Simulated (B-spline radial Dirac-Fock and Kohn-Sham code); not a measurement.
How the binding energies of Np⁷⁺ add up

System: neptunium as Np⁷⁺, configuration [Xe] 4f14 5d10 5f1 6s2 6p5; nuclear rms radius 5.7436 fm (A = 237).

The run's input, task.json:

```json
{"items": [{
  "Z": 93,
  "q": 7,
  "cfg": [[1, 0, 2], [2, 0, 2], [2, 1, 6], [3, 0, 2], [3, 1, 6], [3, 2, 10], [4, 0, 2], [4, 1, 6], [4, 2, 10], [4, 3, 14], [5, 0, 2], [5, 1, 6], [5, 2, 10], [5, 3, 1], [6, 0, 2], [6, 1, 5]],
  "A": 237,
  "rrms": 5.7436,
  "do": ["binding"]
}]}
```

Command: `python xray_run.py task.json out`

These are calculated numbers from a radial finite-basis atomic code; the model is relaxed Dirac-Fock hole states (ΔSCF) with Breit and QED corrections and a finite nucleus. The model has no electron correlation. Energies are counted from the vacuum level. Subshells whose hole state is unreliable or did not converge are left out.

All terms are in eV, carry their sign (relaxation lowers the binding energy) and add up to the binding energy; ⟨r⟩ is the mean radius of the orbital in the initial state.

```
  subshell  −ε (Koopmans)  relaxation    Breit  self-energy  vacuum polarisation  binding energy  ⟨r⟩ (bohr)
    K (1s)       119634.8     -102.19  -498.41      -356.59                90.51        118768.1       0.013
   L1 (2s)        22704.3      -59.75   -62.11       -58.67                14.38         22538.1       0.056
L2 (2p1/2)        21877.7      -65.68  -102.82        -5.40                 1.74         21705.6       0.045
L3 (2p3/2)        17834.4      -59.36   -54.45        -5.37                -0.43         17714.8       0.055
   M1 (3s)         5909.5      -32.33   -12.27       -13.78                 3.37          5854.5       0.145
M2 (3p1/2)         5534.3      -33.96   -20.76        -1.61                 0.45          5478.4       0.136
M3 (3p3/2)         4590.5      -30.50   -10.21        -1.41                -0.14          4548.3       0.154
M4 (3d3/2)         4000.8      -34.26    -9.01         0.89                -0.15          3958.3       0.133
M5 (3d5/2)         3811.9      -33.13    -5.92         0.42                -0.14          3773.1       0.139
   N1 (4s)         1632.8      -13.42    -2.78        -3.66                 0.90          1613.8       0.314
N2 (4p1/2)         1461.9      -13.59    -4.84        -0.34                 0.11          1443.3       0.313
N3 (4p3/2)         1211.3      -11.82    -2.01        -0.29                -0.05          1197.2       0.348
N4 (4d3/2)          938.7      -12.13    -1.46         0.28                -0.05           925.3       0.344
N5 (4d5/2)          892.4      -11.62    -0.72         0.17                -0.05           880.2       0.355
N6 (4f5/2)          532.9      -12.47     0.04         0.25                -0.04           520.7       0.344
N7 (4f7/2)          520.9      -12.19     0.37         0.21                -0.04           509.3       0.349
   O1 (5s)          452.0       -4.14    -0.58        -0.89                 0.22           446.6       0.655
O2 (5p1/2)          382.2       -3.93    -1.02        -0.04                 0.02           377.2       0.681
O4 (5d3/2)          215.1       -2.80    -0.15         0.09                -0.02           212.2       0.834
O5 (5d5/2)          205.8       -2.62    -0.01         0.06                -0.02           203.2       0.859
 O6,7 (5f)          96.95       -1.34     0.13         0.05                -0.01           95.78       1.147
   P1 (6s)          142.1       -0.62    -0.13        -0.21                 0.05           141.2       1.367
 P2,3 (6p)          108.9       -0.46    -0.11         0.00                 0.00           108.3       1.618
```

For the deepest level, K (1s), the Breit terms make up -0.420 % of the binding energy, QED -0.224 % and orbital relaxation -0.086 %.

Spin-orbit splittings: 2p 3990.8 eV, 3p 930.1 eV, 3d 185.1 eV, 4p 246.1 eV, 4d 45.11 eV, 4f 11.45 eV, 5d 9.06 eV.

Going to the tabulated ground configuration of the next ion removes an electron from P2,3 (6p), computed at 108.3 eV. NIST lists 107 ± 5 eV as the ionisation energy of this species (theoretical), -1.28 eV from the computed value, within the stated uncertainty.
